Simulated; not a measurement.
Reactions of `[SiH3]CC=S`.

Computed with an electronic-structure code on PBE0-D4/def2-TZVP structures; ΔE is electronic, products minus reactants. CCSD(T)/CBS adds triple-zeta CCSD(T) − MP2 to the extrapolated MP2 energy (def2 sets, frozen cores). This one scheme is used for every species. Double bonds are as drawn, so ΔE can hold a change between cis and trans. Functionals use def2-TZVPP. Triplets are unrestricted, without spin–orbit coupling. Elements past krypton have def2 core potentials. For In, Se outer-core shells are correlated without core-valence functions, which leaves a few kJ/mol of doubt a bond. Scalar relativity is left out up to krypton. One conformer a species, not always the lowest.

```
                                                     reaction  PBE0-D4 (eV)  CCSD(T)/CBS(def2) (eV)
          `[SiH3]CC=S` + `N[SiH3]` → `[SiH3]NC=S` + `C[SiH3]`         -0.52                   -0.40
            `[SiH3]CC=S` + `N=CCF` → `FC/C=N\[SiH3]` + `CC=S`         -0.20                   -0.24
                                `[SiH3]CC=S` → `CC([SiH3])=S`          0.10                    0.07
`[SiH3]CC=S` + `B[Se][SiH2]C` → `B[Se][SiH2][SiH3]` + `CCC=S`          0.38                    0.44
                                `[SiH3]CC=S` → `[SiH3]/C=C\S`          0.08                    0.12
                                  `[SiH3]CC=S` → `C=CS[SiH3]`         -0.45                   -0.44
      `[SiH3]CC=S` + `CSS[SiH3]` → `[SiH3]SS[SiH3]` + `CCC=S`         -0.53                   -0.57
               `[SiH3]CC=S` → `[SiH3]C=S` + `[CH2]` (triplet)          4.86                    4.81
                          `[SiH3]CC=S` + H₂O → `OCC=S` + SiH₄          0.76                    0.86
`[SiH3]CC=S` + `C[CH2][InH2]` → `C[SiH2]CC=S` + `[CH3][InH2]`         -0.63                   -0.60
```

Largest T1 diagnostic: 0.017, for `[SiH3]NC=S`.

Wall times of runs on species here (3 to 13 atoms): PBE0-D4/def2-TZVPP single point (23 runs), 0.2 to 7 s each; PBE0-D4/def2-TZVP relaxation (23 runs), 0.8 s to 2.1 min each; CCSD(T)/def2-TZVPP single point (23 runs), 0.3 s to 3.2 min each; PBE0-D4/def2-TZVP vibrational analysis (20 runs), 0.8 s to 3.8 min each. They ran on 2 to 4 threads of various AMD EPYC, Arm Neoverse and Intel Xeon processors (where recorded). Some hosts were shared, so the times are rough. The program was a development build.
